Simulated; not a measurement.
All-electron atom: neutral berkelium in [Rn] 5f8 6d1 7s2 (not the ground configuration).

Method: Dirac Kohn-Sham, PBE, spin-unpolarised, spherical densities, point nucleus; open shells are shared between the two j in proportion to 2j + 1; computed with a radial shooting solver on a logarithmic mesh with Libxc functionals.

Energy parts (eV):
part                       energy
total                  -876995.07
kinetic                1112283.39
electron-nucleus      -2298936.95
Hartree                 324051.79
exchange-correlation    -14393.30

Orbitals (lengths in bohr, moments of r in powers of bohr; <r^-3> diverges for s and p1/2; r(max) is where P^2 peaks; r(90%) holds 90 % of the orbital's charge):
| orbital | occ. | eigenvalue (eV) | r(90%) | r(max) | <r^2> | <r^-3> | small-component weight |
|---|---|---|---|---|---|---|---|
| 1s1/2 | 2 | -132014.6 | 0.0234 | 0.007332 | 0.0002239 | - | 1.45e-01 |
| 2s1/2 | 2 | -25164.60 | 0.0826 | 0.04463 | 0.003271 | - | 3.45e-02 |
| 2p1/2 | 2 | -24293.98 | 0.0712 | 0.03137 | 0.002228 | - | 3.46e-02 |
| 2p3/2 | 4 | -19291.48 | 0.0857 | 0.04098 | 0.003388 | 42900 | 2.86e-02 |
| 3s1/2 | 2 | -6461.314 | 0.201 | 0.1264 | 0.02122 | - | 1.19e-02 |
| 3p1/2 | 2 | -6067.828 | 0.193 | 0.1167 | 0.01897 | - | 1.19e-02 |
| 3p3/2 | 4 | -4898.973 | 0.220 | 0.1356 | 0.02503 | 10890 | 1.01e-02 |
| 3d3/2 | 4 | -4293.836 | 0.196 | 0.1039 | 0.01865 | 1949 | 9.99e-03 |
| 3d5/2 | 6 | -4064.537 | 0.203 | 0.1088 | 0.02024 | 1452 | 9.56e-03 |
| 4s1/2 | 2 | -1699.381 | 0.420 | 0.2806 | 0.09730 | - | 4.42e-03 |
| 4p1/2 | 2 | -1519.780 | 0.422 | 0.2762 | 0.09648 | - | 4.31e-03 |
| 4p3/2 | 4 | -1206.938 | 0.474 | 0.3123 | 0.1228 | 2961 | 3.62e-03 |
| 4d3/2 | 4 | -926.6998 | 0.478 | 0.2993 | 0.1205 | 502.9 | 3.41e-03 |
| 4d5/2 | 6 | -870.3666 | 0.494 | 0.3094 | 0.1286 | 363.8 | 3.25e-03 |
| 4f5/2 | 6 | -501.2982 | 0.491 | 0.2599 | 0.1186 | 92.80 | 2.91e-03 |
| 4f7/2 | 8 | -485.9709 | 0.499 | 0.2643 | 0.1224 | 86.22 | 2.84e-03 |
| 5s1/2 | 2 | -388.9145 | 0.848 | 0.5750 | 0.4043 | - | 1.50e-03 |
| 5p1/2 | 2 | -316.5520 | 0.884 | 0.5886 | 0.4341 | - | 1.39e-03 |
| 5p3/2 | 4 | -237.8122 | 0.997 | 0.6615 | 0.5526 | 741.6 | 1.14e-03 |
| 5d3/2 | 4 | -132.7341 | 1.12 | 0.7048 | 0.6778 | 106.9 | 9.35e-04 |
| 5d5/2 | 6 | -120.9945 | 1.16 | 0.7279 | 0.7270 | 76.01 | 8.80e-04 |
| 5f5/2 | 3.42857 | -8.2612 | 1.87 | 0.8825 | 1.686 | 9.917 | 4.51e-04 |
| 5f7/2 | 4.57143 | -6.7108 | 1.95 | 0.9003 | 1.818 | 8.905 | 4.28e-04 |
| 6s1/2 | 2 | -57.7249 | 1.87 | 1.208 | 1.945 | - | 3.68e-04 |
| 6p1/2 | 2 | -36.2645 | 2.12 | 1.310 | 2.432 | - | 2.94e-04 |
| 6p3/2 | 4 | -23.5784 | 2.51 | 1.516 | 3.383 | 111.5 | 2.11e-04 |
| 6d3/2 | 0.4 | -2.2887 | 4.92 | 2.142 | 11.28 | 5.754 | 6.92e-05 |
| 6d5/2 | 0.6 | -1.7050 | 5.47 | 2.299 | 13.80 | 3.543 | 5.70e-05 |
| 7s1/2 | 2 | -4.6172 | 5.56 | 3.197 | 16.18 | - | 4.05e-05 |

The highest occupied level is 6d5/2 at -1.705 eV. The density falls to 0.001 e/bohr^3 at r = 5.18 bohr. Summed over all electrons, <r^2> = 96.71 bohr^2, which gives a Langevin (diamagnetic) susceptibility term of -76.6 x 10^-6 cm^3/mol.

Cost: the calculation behind this took 0.24 s (wall time) on one thread (processor not recorded).
